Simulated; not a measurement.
Removal energies from the mendelevium ion Md8+, [Rn] 5f7, by Delta-SCF beside the eigenvalue of the level emptied. All-electron calculation, scalar-relativistic Kohn-Sham, BLYP, spin-polarised, spherical densities, finite nucleus; Fermi nuclear charge, rms radius of each element as measured or else 0.836 A^(1/3) + 0.57 fm. Program: a radial shooting solver on a logarithmic mesh with Libxc functionals. Open shells are filled with parallel spins first.

| removed from | final configuration | Delta-SCF (eV) | -eigenvalue (eV) |
|---|---|---|---|
| 6p | [Hg] 5f7 6p5 | 141.34 | 133.58 |
| 5f | [Rn] 5f6 | 145.07 | 134.11 |
| 6s | [Xe] 4f14 5d10 5f7 6s1 6p6 | 187.41 | 178.51 |
| 5d | [Xe] 4f14 5d9 5f7 6s2 6p6 | 284.37 | 272.33 |

Cost: 5 timed runs behind this took 0.24 to 0.25 s of wall time each (median 0.25 s), on one thread (processor not recorded).
